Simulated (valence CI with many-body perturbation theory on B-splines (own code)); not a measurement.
# Run record, Hs3+

Computed by configuration interaction combined with many-body perturbation theory (CI+MBPT): five valence electrons over a frozen Dirac-Fock core [Rn] 5f14, a basis of 6 s, 6 p, 5 d, 5 f, 1 g functions for each j, with the one-electron correlation potential Σ1 (screened to all orders), the two-electron term Σ2, the three-electron term Σ3, Breit, model QED; selected single and double excitations, second order for the rest, scaled by the run's own slope (own B-spline code, finite nucleus).

Command, and the settings that its task file holds:

```sh
python run_cv.py task.json out
```

```
atom Hs  Z=108  mass_number=269  rms_radius_fm=5.9666
core [Rn] 5f14
valence 6d4 7s1
avg = 1
basis = S
breit = 1
cap = 10000
capref = 1200
cscale = 1
de = 0.0
dress = 0
eps = 2e-08
extrap = 1
h = 0.27
hh = 1
l2 = 3
lcore = 6
maxit = 60
n2 = 5
natural = 1
nlev = 20
nno = [3, 3, 3, 3, 1]
nroot = 26
nsp = [3, 3, 2, 2, 0]
pt2 = 1
qed = 1
rpa = 1
s1 = 1
s2 = 1
s3 = 1
screen = 1
tol = 0.03
whole = 1
```

It took 110 s on 1 thread of Arm Neoverse V2 (shared host).

Log. The first blocks belong to the next ion, which gives the ionisation energy. Fields: 2J, parity (1 odd), roots, reference size, generating configurations, candidates as configurations/state functions, variational space P, stored matrix elements, Davidson steps; e2 is the range of second-order energies in hartree. The first line gives the box (bohr), its intervals, the orbitals and the steps of their self-consistent field. Window is the range of levels sought, series limit the energy at which the first omitted orbital would enter, core excitation an estimate of the first excitation out of the core, left out the lowest levels not solved, and shifts from estimates the range by which levels moved from their first estimate, all in cm⁻¹.

```
rmax 17.7 intervals 63 orbitals 40 references ['6d4 7s', '6d5', '6d3 7s2', '6d4 7p', '6d3 7s 7p'] scf 7 t 1.5
2J=0 par=0 roots 2 ref 20 generators 6 cand 1909/3205 P 567/999 nnz 0 it 0
2J=0 par=0 roots 2 ref 20 generators 41 cand 13732/29803 P 2479/4999 nnz 2.1e+06 it 2
   second order: generators 91 cand 22328/48466 e2 -0.00009 -0.00005
reference levels 512, estimated 52, window 33201 1/cm; series limit 219227, core excitation 291583
2J=1 par=0 roots 5 ref 15 generators 12 cand 5716/35187 P 710/3498 nnz 2e+06 it 1
2J=1 par=0 roots 5 ref 15 generators 67 cand 28703/285942 P 1838/9996 nnz 1.3e+07 it 2
   second order: generators 216 cand 63817/731186 e2 -0.00214 -0.00092
2J=5 par=0 roots 7 ref 29 generators 13 cand 4609/45577 P 381/3498 nnz 2.5e+06 it 1
2J=5 par=0 roots 7 ref 29 generators 70 cand 33352/810468 P 898/9997 nnz 1.6e+07 it 2
   second order: generators 237 cand 67291/1838675 e2 -0.00768 -0.00267
2J=3 par=0 roots 5 ref 24 generators 13 cand 5322/56693 P 484/3520 nnz 2.2e+06 it 1
2J=3 par=0 roots 5 ref 24 generators 58 cand 29358/513730 P 1184/9990 nnz 1.5e+07 it 2
   second order: generators 212 cand 64217/1294263 e2 -0.00530 -0.00244
2J=7 par=0 roots 5 ref 23 generators 9 cand 3154/33990 P 356/3519 nnz 2.4e+06 it 1
2J=7 par=0 roots 5 ref 23 generators 58 cand 31497/805991 P 858/9991 nnz 1.7e+07 it 2
   second order: generators 192 cand 65439/1923217 e2 -0.00752 -0.00390
2J=9 par=0 roots 4 ref 17 generators 11 cand 4161/38232 P 414/3512 nnz 2.3e+06 it 1
2J=9 par=0 roots 4 ref 17 generators 62 cand 30992/725460 P 983/9999 nnz 1.6e+07 it 2
   second order: generators 208 cand 64754/1777939 e2 -0.00742 -0.00399
2J=11 par=0 roots 2 ref 8 generators 6 cand 2605/21059 P 400/3493 nnz 2.5e+06 it 1
2J=11 par=0 roots 2 ref 8 generators 44 cand 29498/707585 P 986/9994 nnz 1.8e+07 it 2
   second order: generators 129 cand 59444/1461383 e2 -0.00273 -0.00205
left out: unestimated 53009, estimated 37123, shifts from estimates -372 to 0
operators 10.1
```

The Davidson iterations converged. The settings are bad on purpose, so the numbers may not be properties of the ion.

No measured spectrum was set against this ion. As an estimate, terms of the open shell hold to 2 to 4 % of their energy, and close levels can change places; different configurations can be misplaced against each other by 1,000 to 8,000 cm⁻¹. Among the levels kept, up to 2000 cm⁻¹ of a level comes from second order outside the variational space, and about a tenth of that is noise between levels of different J, which matters for small intervals. Only levels of the ground parity were solved; by the run's estimate the other parity begins above the list, which can be wrong where configurations are misplaced.

| Quantity | Value |
| --- | --- |
| Valence energy | -11.92895 hartree |
| Ionisation energy | 37.576 eV (NIST: 37.7 ± 0.5 eV (semi-empirical)) |
| Reference configurations for the orbitals | 6d4 7s, 6d5, 6d3 7s2, 6d4 7p, 6d3 7s 7p |
| Radial orbitals | 40 |
| Box radius | 17.7 bohr |
| Largest variational space | 9999 |
| Lowest levels | (6d3/2^4 7s) J=1/2 0.0000, (6d3/2^4 6d5/2) J=5/2 0.6873, (6d3/2^3 6d5/2 7s) J=3/2 [a] 1.134, (6d3/2^3 6d5/2 7s) J=5/2 1.910, (6d3/2^3 6d5/2^2) J=5/2 [a] 2.052, (6d3/2^3 6d5/2^2) J=3/2 2.272, (6d3/2^3 6d5/2 7s) J=7/2 [a] 2.328, (6d3/2^3 6d5/2 7s) J=1/2 2.389, (6d3/2^3 6d5/2 7s) J=9/2 2.520, (6d3/2^3 6d5/2^2) J=5/2 [b] 2.915, (6d3/2^3 7s^2) J=3/2 2.926, (6d3/2^3 6d5/2^2) J=7/2 2.981, (6d3/2^3 6d5/2 7s) J=7/2 [b] 3.188, (6d3/2^3 6d5/2^2) J=11/2 3.465 eV |

Levels are named by their leading jj configuration (3d3/2^4 stands for four electrons in 3d with j = 3/2), which in mixed levels can hold well under half, so a name can repeat and another be missing. Letters in brackets count levels of one name in rising energy.
